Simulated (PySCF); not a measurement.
From a computed spectrum to the compound

A species of 10 atoms with charge 2 has these harmonic modes (BP86, small Gaussian bases with core potentials, PySCF 2.14.0):

```json
{"cm⁻¹": "47", "km/mol": "0.2", "symmetry": "a2''"}
{"cm⁻¹": "61", "km/mol": "11.3", "symmetry": "e'"}
{"cm⁻¹": "61", "km/mol": "11.3", "symmetry": "e'"}
{"cm⁻¹": "101", "km/mol": "89.2", "symmetry": "a2''"}
{"cm⁻¹": "144", "km/mol": "0.0", "symmetry": "a2'"}
{"cm⁻¹": "154", "km/mol": "0.0", "symmetry": "e''"}
{"cm⁻¹": "154", "km/mol": "0.0", "symmetry": "e''"}
{"cm⁻¹": "218", "km/mol": "49.2", "symmetry": "e'"}
{"cm⁻¹": "218", "km/mol": "49.2", "symmetry": "e'"}
{"cm⁻¹": "444", "km/mol": "0.0", "symmetry": "a1'"}
{"cm⁻¹": "483", "km/mol": "10.9", "symmetry": "e'"}
{"cm⁻¹": "483", "km/mol": "10.9", "symmetry": "e'"}
{"cm⁻¹": "732", "km/mol": "0.0", "symmetry": "a2'"}
{"cm⁻¹": "735", "km/mol": "37.5", "symmetry": "e'"}
{"cm⁻¹": "735", "km/mol": "37.5", "symmetry": "e'"}
{"cm⁻¹": "766", "km/mol": "0.0", "symmetry": "e''"}
{"cm⁻¹": "766", "km/mol": "0.0", "symmetry": "e''"}
{"cm⁻¹": "775", "km/mol": "56.8", "symmetry": "a2''"}
{"cm⁻¹": "2012", "km/mol": "824.3", "symmetry": "e'"}
{"cm⁻¹": "2012", "km/mol": "824.3", "symmetry": "e'"}
{"cm⁻¹": "2033", "km/mol": "0.0", "symmetry": "a1'"}
{"cm⁻¹": "3261", "km/mol": "314.3", "symmetry": "e'"}
{"cm⁻¹": "3261", "km/mol": "314.3", "symmetry": "e'"}
{"cm⁻¹": "3263", "km/mol": "0.0", "symmetry": "a1'"}
```

Task: Which species is it, and in which structure?

Result: [Bi(CCH)3]2+ (singlet):
```xyz
10

Bi    0.0000    0.0000    0.0000
C     2.0684    0.0000    0.0000
C     3.3037    0.0001    0.0000
H     4.4013    0.0001    0.0000
C    -1.0342    1.7913    0.0000
C    -1.6519    2.8610    0.0000
H    -2.2007    3.8116    0.0000
C    -1.0342   -1.7913    0.0000
C    -1.6518   -2.8611    0.0000
H    -2.2006   -3.8117    0.0000
```
Ideal gas at 298.15 K and 1 bar: S = 424.6 J/(mol K), Cp = 140.3 J/(mol K), H − H(0 K) = 29.6 kJ/mol (rigid rotor, harmonic modes, spin degeneracy alone; the modes under 60 cm⁻¹ make these uncertain). 
 This is one of several that fit.

Timing: the PySCF run behind this (10 atoms in its input) needed 88 s on 2 threads of Arm Neoverse V1. The host was shared with other jobs.
